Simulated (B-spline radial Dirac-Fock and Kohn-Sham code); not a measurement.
**Pu⁶⁰⁺: scattering cross sections and density moments**

System: plutonium as Pu⁶⁰⁺ in the configuration 1s2 2s2 2p6 3s2 3p6 3d10 4s2 4p4.

Level of theory: Dirac-Fock orbitals of the configuration average with a finite nucleus; a radial atomic solver.

```
Sum of ⟨r⟩                          : 4.617 bohr
Sum of ⟨r²⟩                         : 0.9784 bohr²
Sum of ⟨1/r⟩                        : 686.03 per bohr
Langevin diamagnetic susceptibility : -0.775 × 10⁻⁶ cm³/mol
Lamb shielding (α²/3)Σ⟨1/r⟩         : 12180 ppm
```

Coherent scattering is the Thomson cross section weighted by f₀², without anomalous dispersion; incoherent scattering is Klein-Nishina weighted by S. The Lamb formula is the non-relativistic shielding expression. Electron correlation is left out. A dash stands where the photon energy is too low for the approximation behind that column; near and below the binding energies the other columns are rough too.

```
hν (keV)  coherent (b)  incoherent (b)  incoherent per electron (b)
       1         768.0               –                            –
       5         743.4               –                            –
      10         676.0               –                            –
      20         500.4           3.583                        0.105
      50         199.8           8.013                        0.236
     200         23.65           11.17                        0.329
     500         4.618           9.137                        0.269
    1000         1.244           6.963                        0.205
```

Incoherent scattering overtakes coherent scattering between 200 and 500 keV.

Values without a named source are computed, but for edge energies of neutral atoms, which are taken from tables.
